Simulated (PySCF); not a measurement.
From one molecule to another.

First species: C3H14Ge2OSi.
Geometry (PBE0-D3(BJ)/def2-SVP, Å), atoms numbered from 1 in this order:
```
atom  x, y, z in Å
C1    -0.6629   -1.0142   -1.5127
Si2   -1.0330   -0.1752    0.1267
C3    -0.9403    1.6895   -0.0681
C4    -2.7116   -0.6865    0.7722
O5     0.0879   -0.6630    1.2702
Ge6    1.8429   -0.9427    1.2605
Ge7    2.9841    0.9120    0.1864
H8    -1.4043   -0.7318   -2.2774
H9    -0.6854   -2.1106   -1.4092
H10    0.3308   -0.7304   -1.8960
H11   -1.7354    2.0594   -0.7352
H12    0.0244    2.0079   -0.4945
H13   -1.0575    2.1860    0.9080
H14   -2.9143   -0.2154    1.7464
H15   -2.7601   -1.7779    0.9087
H16   -3.5128   -0.3917    0.0760
H17    2.2508   -1.0771    2.7392
H18    2.1222   -2.2690    0.5181
H19    2.5522    1.0270   -1.2881
H20    4.5094    0.6965    0.2315
H21    2.6490    2.2341    0.8996
```

Second species: MoOMe4, C4H12MoO (singlet state).
SMILES: `[CH3][Mo]([CH3])([CH3])([CH3])=[O]`

Levels: CAM-B3LYP/def2-SVPD for dipole moment, HOMO energy, LUMO energy, HOMO–LUMO gap and static isotropic polarisability; TDDFT CAM-B3LYP/def2-SVPD for lowest singlet excitation; TDA CAM-B3LYP/def2-SVPD for lowest triplet excitation (Tamm–Dancoff); PBE0-D3(BJ)/def2-SVP for rotational constant A and rotational constant C. Geometries: PBE0-D3(BJ)/def2-SVP. Each species is one conformer at its optimised geometry, gas phase (atoms past krypton carry core potentials, spin–orbit coupling is left out); the electronic structure was computed with PySCF and density fitting.

The conformers computed, where there is a choice (atom-mapped SMILES and torsion angles):
- `[CH3:1][Si:2]([CH3:3])([CH3:4])[O:5][GeH2:6][GeH3:7]`: C1–Si2–O5–Ge6 41°, Si2–O5–Ge6–Ge7 47°

```json
{"property": "dipole moment", "column X": "0.77 D", "column Y": "2.60 D"}
{"property": "HOMO energy", "column X": "-8.88 eV", "column Y": "-8.78 eV"}
{"property": "LUMO energy", "column X": "0.71 eV", "column Y": "-1.79 eV"}
{"property": "HOMO–LUMO gap", "column X": "9.59 eV", "column Y": "6.99 eV"}
{"property": "lowest singlet excitation", "column X": "6.39 eV", "column Y": "2.92 eV"}
{"property": "lowest triplet excitation (Tamm–Dancoff)", "column X": "5.86 eV", "column Y": "2.50 eV"}
{"property": "static isotropic polarisability", "column X": "128.5 au", "column Y": "101.7 au"}
{"property": "rotational constant A", "column X": "1.475 GHz", "column Y": "2.497 GHz"}
{"property": "rotational constant C", "column X": "0.466 GHz", "column Y": "1.866 GHz"}
```

**Question.** Which column belongs to which species?

**Answer.** Column X is the first species and column Y the second. The first has 21 atoms and 118 electrons, the second 18 and 86.

**Question.** How does each property change from the first species to the second?

**Answer.** dipole moment +1.83 D; HOMO energy +0.10 eV; LUMO energy -2.50 eV; HOMO–LUMO gap -2.60 eV; lowest singlet excitation -3.47 eV; lowest triplet excitation (Tamm–Dancoff) -3.36 eV; static isotropic polarisability -26.8 au; rotational constant A +1.022 GHz; rotational constant C +1.400 GHz.

On the first: The vertical singlet–triplet gap S1 − T1 is 0.53 eV (TDDFT singlet less Tamm–Dancoff triplet; S1: HOMO→LUMO+1, weight 0.47, beside HOMO→LUMO, weight 0.41; T1: HOMO→LUMO+1, weight 0.47, beside HOMO→LUMO, weight 0.33). A dipole of 0.77 D is allowed in C1, and pure rotational transitions are dipole-allowed. Relativistic effects, spin–orbit coupling among them, are left out although an element past zinc is present.

On the second: 2 of the 10 computed singlets lie in the visible range (750 to 380 nm, 1.65 to 3.26 eV), with an oscillator strength of 0.009 in sum. The 10 singlets span 2.92 to 5.87 eV, and their oscillator strengths add up to 0.10. Atoms past krypton carry effective core potentials; spin–orbit coupling is left out.

Wall-clock times with 18 to 21 atoms in the input: TDDFT CAM-B3LYP/def2-SVPD (2 runs), 2.8 to 8.8 min each; PBE0-D3(BJ)/def2-SVP geometry optimisation (2 runs), 5.2 to 9.1 min each. They ran on one thread of Arm Neoverse V2 or Intel Xeon at 2.5 GHz. Each time covers all that its run computed. The hosts were shared, so the times are rough.
